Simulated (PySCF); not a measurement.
An unknown is described by computed data only.

Formula: C5H9N2S; charge +1.

* Triplet: lowest triplet excitation (Tamm–Dancoff): 3.92 eV [TDA wB97X-D/def2-SVPD]
* Rotational structure: rotational constants A, B, C: 2.824, 1.484, 1.062 GHz [GFN2-xTB]
* UV, strongest line: among the 8 lowest singlet transitions: S6 at 7.37 eV (168 nm, f = 0.135) [TDDFT wB97X-D/def2-SVPD]
* 13C NMR: chemical shifts (computed TMS as zero) by class: 189.1 (1 C), 176.0 (1 C), 37.8 (1 C), 27.2 (1 C), 16.0 (1 C) ppm [GIAO PBE0/pcSseg-1]
* NMR, other nuclei: isotropic shieldings of nuclei other than C and H, by class: -52 (1 N), 33 (1 N), 85 (1 S) ppm [GIAO PBE0/pcSseg-1]
* Polarisability: 81.9 au [wB97X-D/def2-SVPD]
* 1H NMR: chemical shifts (computed TMS as zero) by class: 9.94 (1 H), 4.46 (3 H), 3.64 (2 H), 1.74 (3 H) ppm [GIAO PBE0/pcSseg-1]

Electronic properties: PySCF, gas phase, density fitting. Levels stand in brackets. The structure is a single GFN2-xTB conformer in the gas phase; no vibrational or solvent corrections. Each NMR value is the plain mean over a class of atoms that symmetry, rotation or inversion makes alike.

Question: What is the compound? Reason from the data.

Answer: Numbering: `[CH3:1][CH2:2][c:3]1[n:4][s:5][cH:6][n+:7]1[CH3:8]`. 5 carbons fall into 5 classes; from least to most shielded: aromatic CH next to a ring nitrogen [C6] (189.1 ppm), substituted aromatic carbon [C3] (176.0 ppm), N-methyl carbon [C8] (37.8 ppm), benzylic-type carbon [C2] (27.2 ppm), methyl carbon [C1] (16.0 ppm). Hydrogen classes from least to most shielded: 1 H on an aromatic CH next to a ring nitrogen, C6 (9.94 ppm), 3 H on an N-methyl carbon, C8 (4.46 ppm), 2 H on a benzylic-type carbon, C2 (3.64 ppm, a mean of values up to 0.8 ppm apart in this geometry), 3 H on a methyl carbon, C1 (1.74 ppm, a mean of values up to 0.8 ppm apart in this geometry). The other shieldings belong to: -52 ppm, ring nitrogen [N4]; 33 ppm, three-coordinate ring nitrogen [N7]; 85 ppm, ring sulfur [S5]. The optimised geometry has point group C1 and is an asymmetric top. Structure: `CCc1nsc[n+]1C`. Computed isomers that give other values at the same levels: `CCc1csn[n+]1C` (13C chemical shifts (computed TMS as zero) by class: 167.8 (1 C), 158.7 (1 C), 43.9 (1 C), 24.4 (1 C), 17.2 (1 C) ppm); `CSCc1c[nH+]c[nH]1` (13C chemical shifts (computed TMS as zero) by class: 145.6 (1 C), 136.3 (1 C), 120.2 (1 C), 34.0 (1 C), 20.9 (1 C) ppm); `C[n+]1ccn(CS)c1` (13C chemical shifts (computed TMS as zero) by class: 140.6 (1 C), 130.9 (1 C), 130.6 (1 C), 50.4 (1 C), 36.9 (1 C) ppm). The assignments are read from this structure; whether some other isomer fits the data as well wasn't checked.

The values belong to the conformer `[CH3:1][CH2:2][c:3]1[n:4][s:5][cH:6][n+:7]1[CH3:8]`: C1–C2–C3–N4 89°.

Wall times with 17 atoms in the input: PBE0/pcSseg-1 NMR shielding (4 runs), 28 to 32 s each; TDDFT wB97X-D/def2-SVPD, 56 s. They ran on one thread of Intel Xeon Platinum 8581C. Each time covers all that its run computed. The hosts were shared with other jobs.
